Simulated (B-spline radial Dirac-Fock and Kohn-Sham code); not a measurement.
**Auger decay of the N7 hole in At⁵⁺**

System: the At⁵⁺ ion, [Xe] 4f14 5d10 6s2, inside a Watson sphere of charge -5 and radius 3 Å (a model of the Madelung potential; inside it an electron's potential energy is raised by 24.0 eV).

The run's input, task.json:

```json
{"items": [{
  "Z": 85,
  "q": 5,
  "cfg": [[1, 0, 2], [2, 0, 2], [2, 1, 6], [3, 0, 2], [3, 1, 6], [3, 2, 10], [4, 0, 2], [4, 1, 6], [4, 2, 10], [4, 3, 14], [5, 0, 2], [5, 1, 6], [5, 2, 10], [6, 0, 2]],
  "A": 210,
  "rrms": 5.5391,
  "watson": [-5, 3.0],
  "do": ["binding", "quiet", "decay"],
  "holes": ["K", "L1", "L2", "L3", "M1", "M2", "M3", "M4", "M5", "N1", "N2", "N3", "N4", "N5", "N6", "N7"]
}]}
```

Run with: `python xray_run.py task.json out`

Method: independent-particle radiative and Coulomb Auger rates from relativistic LDA hole-state orbitals, with Dirac-Fock energies. Computed with a radial atomic solver. Kinetic energies are configuration averages from the vacuum level; the two-hole energies are estimated from single-hole states.

| transition | kinetic energy (eV) | width (meV) | share (%) |
| --- | --- | --- | --- |
| N7-O3P1 | 20.63 | 5.56 | 6.4 |
| N7-O4O4 | 61.25 | 2.23 | 2.6 |
| N7-O4O5 | 65.15 | 34.0 | 39.0 |
| N7-O5O5 | 69.45 | 42.0 | 48.2 |
| N7-O4P1 | 98.16 | 0.488 | 0.6 |
| N7-O5P1 | 102.2 | 2.87 | 3.3 |

The listed channels hold 100 % of the non-radiative rate. Summed by principal shells, of 0.0871 eV in all: NOO 89.8 %, NOP 10.2 %.
